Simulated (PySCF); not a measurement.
**Ions at one geometry of Hg(NCS)2**

PySCF 2.14.0, RKS PBE0, Hg def2-SVP with ECP60, N def2-SVP, C def2-SVP, S def2-SVP; non-relativistic Hamiltonian with scalar-relativistic core potentials where named; density fitting; no spin-orbit coupling; singlets restricted, open shells unrestricted. The geometry is relaxed for charge 0, singlet, vacuum:

```xyz
7

Hg    0.0000    0.0000    0.1963
N     1.9510    0.0000    0.1434
C     3.0431    0.0000    0.6353
S     4.5141    0.0000    1.2076
N    -1.9510    0.0000    0.1434
C    -3.0431    0.0000    0.6353
S    -4.5141    0.0000    1.2076
```

Energies count from the relaxed state; an electron taken off or put on is at rest in vacuum. Charges and spins are Mulliken's.

```json
{"state": "charge 0, singlet, vacuum", "energy (eV)": "0.00", "spin squared": "0.00", "charge on Hg1 (e)": "0.77", "spin on Hg1 (e)": "0.00", "dipole about the centre of mass (D)": "0.52"}
{"state": "charge -1, doublet, vacuum", "energy (eV)": "-0.48", "spin squared": "0.75", "charge on Hg1 (e)": "0.25", "spin on Hg1 (e)": "0.57", "dipole about the centre of mass (D)": "3.09"}
```

What does the state charge +1, doublet, vacuum give?

energy (eV) 8.86, spin squared 0.77, charge on Hg1 (e) 0.90, spin on Hg1 (e) -0.02, dipole about the centre of mass (D) 1.50.

With an electron taken off (doublet) the charges change, summed by element, by Hg +0.14 e, N +0.15 e, C +0.06 e, S +0.65 e. The vertical ionisation energy is 8.86 eV, against −ε(HOMO) = 7.21 eV of the relaxed state. The level lies 1.7 eV too high, as is usual for semilocal functionals and global hybrids, which keep a self-interaction error.

With an electron put on (doublet) the charges change, summed by element, by Hg -0.51 e, N +0.07 e, C -0.12 e, S -0.44 e. The vertical electron affinity is 0.48 eV, against −ε(LUMO) = 2.04 eV of the relaxed state. The basis has no diffuse functions, which an added electron needs. The added electron's level lies above zero.

Open shells may have lower solutions than those found.

Cost: 4 timed runs behind this (inputs of 7 atoms) took 4.9 to 57 s of wall time each, on 2 threads of Arm Neoverse V1. The hosts were shared with other jobs.
